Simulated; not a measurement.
PBE-D3(BJ) against PBE0-D3(BJ) for Ti(OH)4 (SMILES [OH][Ti]([OH])([OH])[OH]), multiplicity 1. Each level is taken at its own relaxed geometries (where no basis is named, def2-TZVP; DFT functionals carry a dispersion term only where D3 is named).

The structure compared is the lowest at PBE0-D3(BJ) among those that both levels reach and that pass the checks made (modes over 15 cm⁻¹, clear bonding, no singlet with degenerate open orbitals and, where defined, T1 under 0.022 for singlets or 0.03 for open shells and <S²> within 0.1 of the pure value). Its geometry at PBE0-D3(BJ):

```xyz
9

Ti     0.0655    -0.1065    -0.0796
O      1.5131    -0.5438    -1.0648
H      2.3487    -0.0854    -1.1604
O      0.5214     0.0715     1.6537
H      0.3783     0.8149     2.2408
O     -0.6024     1.4778    -0.6149
H     -1.4258     1.6979    -1.0514
O     -1.1632    -1.4028    -0.2871
H     -1.6354    -1.9236     0.3635
```
Charge 0, spin multiplicity 1.

| quantity | PBE-D3(BJ) | PBE0-D3(BJ) | PBE-D3(BJ) − PBE0-D3(BJ) |
|---|---|---|---|
| mean O–H bond (Å) | 0.970 | 0.958 | +0.012 |
| mean O–Ti bond (Å) | 1.823 | 1.801 | +0.022 |
| highest mode (cm⁻¹) | 3773 | 3940 | -167 |
| harmonic zero-point energy (kcal/mol) | 30.88 | 32.01 | -1.13 |

The ab initio and DFT runs are restricted. Only some starts were tried; other isomers or loose complexes may lie lower. Modes are matched by rank, not by symmetry. 

PBE0-D3(BJ) is itself an approximate functional, so these are differences between two approximations. Differences are taken before rounding.
Like structures have the same bonds, angles within 12° and torsions within 30°; open shells and d-metal species must also agree within 0.045 Å and 12 % in the top mode, and such a diatomic may not be both longer by over 0.015 Å and stiffer by over 3 % at one level, to screen out the grossest mismatches of electronic state.
Bonds are judged by distance (1.2 times the sum of covalent radii, 1.32 for bridging hydrogen, 1.5 where pieces are held stiffly; atoms across a flat four-ring of two O, N, S or halogen bridges, and doubly bridged s-block atoms, are not joined).
